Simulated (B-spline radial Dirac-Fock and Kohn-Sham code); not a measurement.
**Atomic uranium: differential elastic cross section for electrons at 50 eV**

The computed values come from a B-spline atomic structure program: relativistic (Dirac) partial waves in the static field of the Dirac-Fock atom with Furness-McCarthy exchange, without polarisation or absorption potentials. Below a few hundred eV the neglected polarisation potential matters, most of all at small angles.

```csv
θ (°),dσ/dΩ (Å²/sr),Sherman function
0,58.7,0.000
1,58.4,0.001
2,57.6,0.002
3,56.3,0.003
5,52.3,0.004
7,47.0,0.006
10,37.5,0.010
15,22.1,0.019
20,11.1,0.035
25,4.92,0.059
30,2.03,0.085
40,0.451,-0.035
50,0.174,-0.444
60,0.0345,-0.957
70,0.0697,0.587
80,0.126,0.568
90,0.0566,0.587
100,0.0635,-0.675
110,0.355,-0.278
120,0.676,-0.146
130,0.572,-0.098
140,0.134,-0.080
150,0.111,0.066
160,1.04,0.002
170,2.44,-0.001
180,3.11,0.000
```

Question: What integrated cross sections go with this distribution?

Answer: The total elastic cross section is 16.8 Å², the first transport cross section 5.26 Å² and the second, weighted with (3/2) sin²θ, 4.11 Å². The mean deflection is ⟨1 − cos θ⟩ = 0.313, and 16 % of the collisions scatter beyond 90°.

On this grid of angles the cross section has minima near 60°, 90°, 150°, from interference among the few low partial waves with large phase shifts.
